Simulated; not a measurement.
`[SiH3]C1C=N1` + `N=C(O)F` → `N=C(F)O[SiH3]` + `C1=NC1` at 700 K and 1 bar (ligand exchange at the Si–C bond).

Computed with an electronic-structure code on PBE0-D4/def2-TZVP structures; ΔE is electronic, products minus reactants. CBS: MP2 limit from def2 TZ/QZ plus the TZ coupled-cluster correction, frozen cores. Each species was taken in one conformer, which may not be the lowest.

| species | CCSD(T)/CBS energy (Eh) | H − E (kJ/mol) | S (J/(mol·K)) |
| --- | --- | --- | --- |
| `[SiH3]C1C=N1` | -422.79559 | 220.9 | 400.4 |
| `N=C(O)F` | -268.91127 | 146.3 | 333.9 |
| `N=C(F)O[SiH3]` | -559.21604 | 210.3 | 434.9 |
| `C1=NC1` | -132.51911 | 156.2 | 299.5 |

H − E and S are ideal-gas, rigid-rotor, harmonic terms from PBE0-D4/def2-TZVP, for one conformer and one mirror image of each species. 1 Eh = 2625.50 kJ/mol, R = 8.31446 J/(mol·K).

**Question.** By hand: ΔE, ΔH, ΔS and ΔG.

**Answer.** ΔE = (-559.21604) + (-132.51911) − (-422.79559) − (-268.91127) = -0.02829 Eh = -74.3 kJ/mol. Δ(H − E) = 210.3 + 156.2 − 220.9 − 146.3 = -0.7, so ΔH = -75.0 kJ/mol. ΔS = 434.9 + 299.5 − 400.4 − 333.9 = 0.1 J/(mol·K). ΔG = -75.0 − 700 × (0.1)/1000 = -75.1 kJ/mol.

**Question.** By hand: the equilibrium constant, and the temperature at which ΔG would vanish if ΔH and ΔS stayed fixed.

**Answer.** log₁₀ K = −ΔG/(RT ln 10) = 5.6. ΔH and −TΔS have one sign here, so there is no such temperature. One of them is within its doubt of zero, so this could turn.

The number of gas molecules stays the same, so ΔS is small and ΔH decides. A doubt of 5 kJ/mol in ΔE shifts log₁₀ K by 0.4 here. Other conformers and mirror images would add mixing entropy, several J/(mol·K) or more a flexible species. Modes under 60 cm⁻¹, often nearly free rotors, make the harmonic entropy too high. These are equilibria of isolated gas molecules and say nothing of rates. Largest T1 diagnostic: 0.013 (customary marks: 0.02 for closed shells, 0.045 for open ones).

Wall-clock times of runs on species here (6 to 9 atoms): PBE0-D4/def2-TZVP relaxation (4 runs), 7 to 96 s each; PBE0-D4/def2-TZVP vibrational analysis (4 runs), 30 s to 3.4 min each. They ran on 2 threads of various Arm Neoverse and Intel Xeon processors. The hosts were shared, so the times are rough. The program was a development build.
